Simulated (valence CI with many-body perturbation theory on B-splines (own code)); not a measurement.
**Sg101+: key properties**

Method: relativistic CI+MBPT: three valence electrons over a frozen Dirac-Fock core [He], a basis of 11 s, 11 p, 9 d, 7 f, 5 g, 2 h, 1 i functions for each j, with the one-electron correlation potential Σ1, the two-electron term Σ2, the three-electron term Σ3, Breit, model QED; selected CI, second order for the rest (own B-spline code, finite nucleus).

The last digits are not significant, and no measured levels were compared; by estimate large intervals hold to a few tenths of a per cent, small ones and those within an open d or f shell to about a per cent.

Levels are named by their leading jj configuration (3d3/2^4 stands for four electrons in 3d with j = 3/2), which in mixed levels can hold well under half, so a name can repeat and another be missing.

Rates and lifetimes use the calculated energies. Strong lines usually hold to 10 to 20 %, long lifetimes can be off by a factor of two.

What is the ground level?

(2s^2 2p1/2) J=1/2, composition 100 % 2s2.2p 2P°, g = 0.544.

What are the static dipole polarisabilities of the lowest levels?

(2s^2 2p1/2) J=1/2 2.12e-05 bohr³, of which the core gives 3.20e-08.

Where does the other parity begin?

At (2s 2p1/2^2) J=1/2, 4097.4 × 10³ cm⁻¹.

How well does LS coupling describe the low levels?

Among the lowest 20 levels the leading LS term, summed over configurations, holds 76 % on average. For single configurations the figures are 75 % in LS and 99 % in jj coupling. Terms mix most in the J = 1/2 level at 4097.4 × 10³ cm⁻¹, where the leading one holds 46 %.

Among levels below 299500 × 10³ cm⁻¹, which E1 lines absorb most strongly from the ground level?

to (2s^2 3d3/2) J=3/2 at 0.04258 nm, f = 0.419; to (2s 2p1/2 2p3/2) J=3/2 at 0.1383 nm, f = 0.355; to (2s 2p1/2 3p1/2) J=3/2 at 0.04615 nm, f = 0.184.

Timing: the calculation behind this took 2.3 min of wall time on one thread of Intel Xeon Platinum 8375C (Ice Lake). The host was shared with other jobs, which can slow a run.
